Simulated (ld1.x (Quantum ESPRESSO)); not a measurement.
Scattering properties, ultrasoft potential for vanadium (V)

ld1.x (Quantum ESPRESSO) 7.5 input, shortened:

```
&input
   title='V', zed=23., rel=1, dft='PBE', iswitch=3,
   config='[Ar] 3d3 4s1.5 4p0.5'
 /
 &inputp
   pseudotype=3, tm=.true., lloc=-1, rcloc=1.25,
   nlcc=.true., new_core_ps=.true.,
   which_augfun='PSQ', rmatch_augfun_nc=.true.
 /
6
3S  1  0   2.00   0.00  1.35  1.55  0.0
4S  2  0   1.50   0.00  1.35  1.55  0.0
3P  2  1   6.00   0.00  1.40  1.70  0.0
4P  3  1   0.50   0.00  1.40  1.70  0.0
3D  3  2   3.00   0.00  0.75  1.05  0.0
3D  3  2   0.00   0.90  0.75  1.05  0.0
 &test
   configts(1)='3s2 3p6 3d3 4s1.5 4p0.5'
 /
```

The phase is arctan(r·u′/u) with u = r·R(r), unwrapped; energies in Ry, scanned from -7 to 5 Ry. A pole is an energy at which the radial function vanishes at the test radius. The pseudo phase is shifted by a multiple of π to meet the all-electron one at the reference energy, and phase errors are pseudo minus all-electron; the curves can meet again beyond the range given. Levels narrower than the energy grid can be missing from the lists of poles.

```csv
channel,radius (bohr),reference energy (Ry),"poles, all-electron","poles, pseudo",unbroken range about the reference energy with phases within 0.05 rad,phase error 1 Ry above the reference energy (rad)
s,1.86,-0.38,-4.90,-4.90,the whole range,+0.000
p,1.86,-0.13,-2.82,-2.86,-3.4 to 1.4,-0.012
d,1.86,-0.43,0.46,0.46,the whole range,+0.000
```

The ghost test of this file was not conclusive. Its overlap operator is not positive definite in a basis up to 400 Ry (lowest eigenvalue p -1.26), so the file is unfit for use: the generalised eigenproblem breaks down once the basis is large enough, and its test numbers describe a broken file.

Phases in the p channel:

```csv
E (Ry),all-electron,pseudo
-7.00,1.330,1.349
-6.48,1.313,1.336
-5.96,1.291,1.320
-5.44,1.259,1.299
-4.92,1.208,1.267
-4.40,1.102,1.218
-3.88,0.707,1.269
-3.36,-1.108,-1.114
-2.84,-1.562,-1.577
-2.32,-1.683,-1.697
-1.80,-1.749,-1.758
-1.28,-1.799,-1.804
-0.76,-1.846,-1.848
-0.24,-1.897,-1.898
0.28,-1.960,-1.962
0.80,-2.045,-2.054
1.32,-2.168,-2.207
1.84,-2.368,-2.499
2.36,-2.712,-3.090
2.88,-3.244,-3.807
3.40,-3.766,-4.214
3.92,-4.098,-4.414
4.44,-4.289,-4.526
4.96,-4.407,-4.598
```

The run behind this took 1.3 s of wall time on one thread (processor not recorded).
